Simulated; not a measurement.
Values are calculated unless marked as measured or tabulated.
All-electron atom: Lr+ in [Rn] 5f14 7s1 6f1 (not the ground configuration).

Level of theory: Dirac Kohn-Sham, LDA (Slater exchange, Perdew-Wang correlation), spin-unpolarised, spherical densities, point nucleus; open shells fill j = l - 1/2 first (a radial shooting solver on a logarithmic mesh with Libxc functionals).

Energy parts (eV):
| part | energy |
|---|---|
| total | -1027678.80 |
| kinetic | 1366154.02 |
| electron-nucleus | -2753287.57 |
| Hartree | 375142.29 |
| exchange-correlation | -15687.54 |

Orbitals (lengths in bohr, moments of r in powers of bohr; r(max) is where P^2 peaks; r(90%) holds 90 % of the orbital's charge):
[
 {"orbital": "1s1/2", "occ.": "2", "eigenvalue (eV)": "-153749.6", "r(90%)": "0.0214", "r(max)": "0.006456"},
 {"orbital": "2s1/2", "occ.": "2", "eigenvalue (eV)": "-30045.66", "r(90%)": "0.0751", "r(max)": "0.04034"},
 {"orbital": "2p1/2", "occ.": "2", "eigenvalue (eV)": "-29055.61", "r(90%)": "0.0643", "r(max)": "0.02770"},
 {"orbital": "2p3/2", "occ.": "4", "eigenvalue (eV)": "-22216.55", "r(90%)": "0.0801", "r(max)": "0.03821"},
 {"orbital": "3s1/2", "occ.": "2", "eigenvalue (eV)": "-7852.716", "r(90%)": "0.183", "r(max)": "0.1149"},
 {"orbital": "3p1/2", "occ.": "2", "eigenvalue (eV)": "-7406.851", "r(90%)": "0.175", "r(max)": "0.1056"},
 {"orbital": "3p3/2", "occ.": "4", "eigenvalue (eV)": "-5784.765", "r(90%)": "0.204", "r(max)": "0.1262"},
 {"orbital": "3d3/2", "occ.": "4", "eigenvalue (eV)": "-5119.183", "r(90%)": "0.181", "r(max)": "0.09606"},
 {"orbital": "3d5/2", "occ.": "6", "eigenvalue (eV)": "-4815.838", "r(90%)": "0.189", "r(max)": "0.1013"},
 {"orbital": "4s1/2", "occ.": "2", "eigenvalue (eV)": "-2134.378", "r(90%)": "0.380", "r(max)": "0.2546"},
 {"orbital": "4p1/2", "occ.": "2", "eigenvalue (eV)": "-1928.056", "r(90%)": "0.380", "r(max)": "0.2498"},
 {"orbital": "4p3/2", "occ.": "4", "eigenvalue (eV)": "-1481.628", "r(90%)": "0.436", "r(max)": "0.2885"},
 {"orbital": "4d3/2", "occ.": "4", "eigenvalue (eV)": "-1166.856", "r(90%)": "0.436", "r(max)": "0.2747"},
 {"orbital": "4d5/2", "occ.": "6", "eigenvalue (eV)": "-1089.304", "r(90%)": "0.451", "r(max)": "0.2852"},
 {"orbital": "4f5/2", "occ.": "6", "eigenvalue (eV)": "-674.1156", "r(90%)": "0.440", "r(max)": "0.2363"},
 {"orbital": "4f7/2", "occ.": "8", "eigenvalue (eV)": "-652.1901", "r(90%)": "0.448", "r(max)": "0.2407"},
 {"orbital": "5s1/2", "occ.": "2", "eigenvalue (eV)": "-509.6415", "r(90%)": "0.754", "r(max)": "0.5144"},
 {"orbital": "5p1/2", "occ.": "2", "eigenvalue (eV)": "-423.2095", "r(90%)": "0.781", "r(max)": "0.5237"},
 {"orbital": "5p3/2", "occ.": "4", "eigenvalue (eV)": "-303.8579", "r(90%)": "0.899", "r(max)": "0.5998"},
 {"orbital": "5d3/2", "occ.": "4", "eigenvalue (eV)": "-180.3148", "r(90%)": "0.996", "r(max)": "0.6307"},
 {"orbital": "5d5/2", "occ.": "6", "eigenvalue (eV)": "-162.9173", "r(90%)": "1.04", "r(max)": "0.6541"},
 {"orbital": "6s1/2", "occ.": "2", "eigenvalue (eV)": "-83.6657", "r(90%)": "1.67", "r(max)": "1.071"},
 {"orbital": "6p1/2", "occ.": "2", "eigenvalue (eV)": "-57.4091", "r(90%)": "1.87", "r(max)": "1.155"},
 {"orbital": "6p3/2", "occ.": "4", "eigenvalue (eV)": "-38.6939", "r(90%)": "2.28", "r(max)": "1.378"},
 {"orbital": "5f5/2", "occ.": "6", "eigenvalue (eV)": "-25.8732", "r(90%)": "1.54", "r(max)": "0.7565"},
 {"orbital": "5f7/2", "occ.": "8", "eigenvalue (eV)": "-23.2069", "r(90%)": "1.61", "r(max)": "0.7732"},
 {"orbital": "7s1/2", "occ.": "1", "eigenvalue (eV)": "-15.0175", "r(90%)": "4.32", "r(max)": "2.665"},
 {"orbital": "6f5/2", "occ.": "1", "eigenvalue (eV)": "-2.5250", "r(90%)": "11.9", "r(max)": "7.272"},
 {"orbital": "6f7/2", "occ.": "0", "eigenvalue (eV)": "-2.5174", "r(90%)": "12.0", "r(max)": "7.307"}
]

The highest occupied level is 6f5/2 at -2.525 eV. Summed over all electrons, <r^2> = 131.3 bohr^2, which gives a Langevin (diamagnetic) susceptibility term of -104 x 10^-6 cm^3/mol.

The calculation behind this took 0.36 s of wall time on one thread of Intel Xeon Platinum 8259CL. The host was shared, so the time is rough.
